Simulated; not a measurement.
Reaction (substitution at a C–C bond): `CC(Cl)[CH2][AlH2]` + HBr → `CC(Cl)Br` + `[CH3][AlH2]`

Calculated with an electronic-structure code (gas phase, PBE0-D4/def2-TZVP geometries, no zero-point term in ΔE). CCSD(T)/CBS adds triple-zeta CCSD(T) − MP2 to the extrapolated MP2 energy (def2 sets, frozen cores). This one scheme is used for every species. Functionals use def2-TZVPP. For Br outer-core shells are correlated without core-valence functions, which leaves a few kJ/mol of doubt a bond. Scalar relativity is left out up to krypton. One conformer a species, not always the lowest.

```
             level  ΔE (kJ/mol)
            B2PLYP         15.0
         CAM-B3LYP         18.4
RPA@PBE/def2-TZVPP         20.4
     HF/def2-TZVPP         20.4
```

(1) What does CCSD(T)/CBS give? (Estimate.)

Largest T1 diagnostic among the species: 0.009.

## Answers

(1) The calculation gave: +20.3 kJ/mol. The listed levels differ from it by -5.3, -1.9, 0.1, 0.1 kJ/mol.

From PBE to PBE0 (25 % exact exchange), in def2-TZVPP and without D4, ΔE moves by +4.7 kJ/mol. Leaving LDA and LC-ωPBE aside and taking each functional with its dispersion term where it has one, the values, not all of them listed here, spread over 7.5 kJ/mol, from BLYP-D4 to CAM-B3LYP-D4. LDA lies +11.9 kJ/mol from PBE without D4.

CCSD(T)/CBS has its own doubt, a few kJ/mol and more with outer-core shells, so smaller differences from it don't rank the levels.

Wall-clock times of runs on species here (2 to 13 atoms): BLYP-D4/def2-TZVPP single point (4 runs), 0.44 to 1.8 s each; PBE0-D4/def2-TZVP vibrational analysis (4 runs), 3.5 s to 2.4 min each. They ran on 2 to 4 threads of AMD EPYC 7R13 or Intel Xeon Platinum 8581C (where recorded). Some hosts were shared with other jobs. The program was a development build.
